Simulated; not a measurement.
Values are calculated unless marked as measured or tabulated.
Q: Coulomb parameter of the 4f shell of the promethium ion Pm+ in the model configuration [Xe] 4f3 6s1 6p2, as a second difference U = [E(n + 0.5) + E(n - 0.5) - 2 E(n)] / (0.5)^2 with all orbitals relaxed. "Bare": the charge of the atom changes with n. "Screened": the 6p shell takes up the change at fixed total charge, which measures U(4f,4f) + U(6p,6p) - 2 U(4f,6p). Level of theory: Dirac Kohn-Sham, PBE, spin-unpolarised, spherical densities, finite nucleus; open shells are shared between the two j in proportion to 2j + 1; Fermi nuclear charge, rms radius 4.962 fm (a radial shooting solver on a logarithmic mesh with Libxc functionals). Estimate both.

A: U(bare) = 17.184 eV, U(screened by 6p) = 9.695 eV, against the Slater integral F0(4f,4f) = 28.434 eV with frozen orbitals.

Time and hardware: 5 timed runs behind this took 0.15 to 0.16 s of wall time each (median 0.15 s), on one thread (processor not recorded).
